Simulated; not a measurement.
Calculated with an electronic-structure code (gas phase, PBE0-D4/def2-TZVP geometries, no zero-point term in ΔE). CCSD(T)/CBS adds triple-zeta CCSD(T) − MP2 to the extrapolated MP2 energy (def2 sets, frozen cores). Functionals use def2-TZVPP. B3LYP here is the variant with VWN-RPA as its local correlation; programs differ in this. Each species was taken in one conformer, which may not be the lowest.

`BNC(=O)S` + ethylmethylamine → `BN(C)CC` + `NC(=O)S`  (ligand exchange at a B–N bond)

(1) Is it downhill or uphill in electronic energy at CCSD(T)/CBS, and by how much? (Best estimate.)

(2) What do these levels give: B3LYP-D4, PBE, r2SCANh, r2SCAN0, LC-ωPBE, CCSD/def2-TZVPP? (Best estimate.)

Largest T1 diagnostic among the species: 0.016.

Answers

(1) Computed: Downhill: ΔE = -29.7 kJ/mol.

(2) The program gave: B3LYP-D4 -29.4, PBE -30.6, r2SCANh -29.3, r2SCAN0 -28.6, LC-ωPBE -30.2, CCSD/def2-TZVPP -25.8 kJ/mol.

The D4 term adds −3.7 kJ/mol with B3LYP and −2.0 kJ/mol with PBE0; it sums over pairs of atoms, weighted by their polarisabilities, and B3LYP, whose exchange is more repulsive, gets the larger term. At CCSD(T), def2-SVP lies +7.1 kJ/mol from the extrapolated value and def2-TZVPP +1.9 kJ/mol.

Wall times of runs on species here (7 to 15 atoms): LC-wPBE/def2-TZVPP single point (3 runs), 1.8 to 9.5 s each; PBE0-D4/def2-TZVP vibrational analysis (4 runs), 62 s to 17 min each. They ran on 2 to 4 threads of various Arm Neoverse and Intel Xeon processors (where recorded). Some hosts were shared, so the times are rough. The program was a development build.
